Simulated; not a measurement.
`C[Si]1(Br)C=N1` + H₂S → CH₃SH + `Br[SiH]1C=N1`  (substitution at a C–Si bond)

Calculated with an electronic-structure code (gas phase, PBE0-D4/def2-TZVP geometries, no zero-point term in ΔE). CCSD(T)/CBS adds triple-zeta CCSD(T) − MP2 to the extrapolated MP2 energy (def2 sets, frozen cores). This one scheme is used for every species. DFT in def2-TZVPP. B3LYP here is the variant with VWN-RPA as its local correlation; programs differ in this. For Br outer-core shells are correlated without core-valence functions, which leaves a few kJ/mol of doubt a bond. Scalar relativity is left out up to krypton.

```
             level  ΔE (kJ/mol)  difference from CCSD(T)/CBS
       LDA (SPW92)         68.6                          0.7
            PBE-D4         65.1                         -2.8
         revPBE-D4         63.9                         -4.0
           BLYP-D4         64.1                         -3.8
         r2SCAN-D4         68.6                          0.7
            B97M-V         70.7                          2.8
           PBE0-D4         67.2                         -0.7
          B3LYP-D4         66.1                         -1.8
        r2SCANh-D4         68.9                          1.0
          BHLYP-D4         67.8                         -0.1
      CAM-B3LYP-D4         67.7                         -0.2
           ωB97X-V         65.9                         -2.0
           ωB97M-V         69.1                          1.2
            B2PLYP         64.7                         -3.2
          PBE-QIDH         68.1                          0.2
               PBE         62.0                         -5.9
            revPBE         59.5                         -8.4
              BLYP         58.5                         -9.4
            r2SCAN         67.5                         -0.4
              PBE0         64.3                         -3.6
             B3LYP         61.3                         -6.6
           r2SCANh         67.8                         -0.1
           r2SCAN0         68.1                          0.2
             BHLYP         63.4                         -4.5
         CAM-B3LYP         64.5                         -3.4
           LC-ωPBE         67.7                         -0.2
       HF/def2-SVP         63.1                         -4.8
      MP2/def2-SVP         67.7                         -0.2
     CCSD/def2-SVP         64.1                         -3.8
  CCSD(T)/def2-SVP         63.9                         -4.0
     HF/def2-TZVPP         60.6                         -7.3
    MP2/def2-TZVPP         71.1                          3.2
SCS-MP2/def2-TZVPP         66.4                         -1.5
   CCSD/def2-TZVPP         68.4                          0.5
CCSD(T)/def2-TZVPP         68.7                          0.8
    MP2/def2-QZVPP         70.6                          2.7
SCS-MP2/def2-QZVPP         66.0                         -1.9
      HF/CBS(def2)         60.3                         -7.6
     MP2/CBS(def2)         70.4                          2.5
    CCSD/CBS(def2)         67.7                         -0.2
       CCSD(T)/CBS         67.9                            0
```

Largest T1 diagnostic among the species: 0.012.

In def2-TZVPP, CCSD(T) changes the Hartree–Fock value by +8.0 kJ/mol (the triples alone add +0.3 kJ/mol) and MP2 changes it by +10.5 kJ/mol. At CCSD(T), def2-SVP lies −4.0 kJ/mol from the extrapolated value and def2-TZVPP +0.7 kJ/mol. Leaving LDA and LC-ωPBE aside and taking each functional with its dispersion term where it has one, the values spread over 6.8 kJ/mol, from revPBE-D4 to B97M-V. LDA lies +6.7 kJ/mol from PBE without D4.

CCSD(T)/CBS has its own doubt, a few kJ/mol and more with outer-core shells, so smaller differences from it don't rank the levels.

Wall-clock times of runs on species here (3 to 9 atoms): BLYP-D4/def2-TZVPP single point (4 runs), 0.2 to 2.7 s each; CCSD(T)/def2-SVP single point (4 runs), 0.15 to 8.5 s each; B3LYP-D4/def2-TZVPP single point (4 runs), 0.25 to 5.5 s each; B97M-V/def2-TZVPP single point (4 runs), 0.55 to 12 s each; CCSD(T)/def2-QZVPP single point (2 runs), 8 to 14 s each; PBE0-D4/def2-TZVP vibrational analysis (4 runs), 2.9 s to 2.6 min each. They ran on 2 to 4 threads of various Arm Neoverse and Intel Xeon processors (where recorded). Some hosts were shared, so the times are rough. The program was a development build.
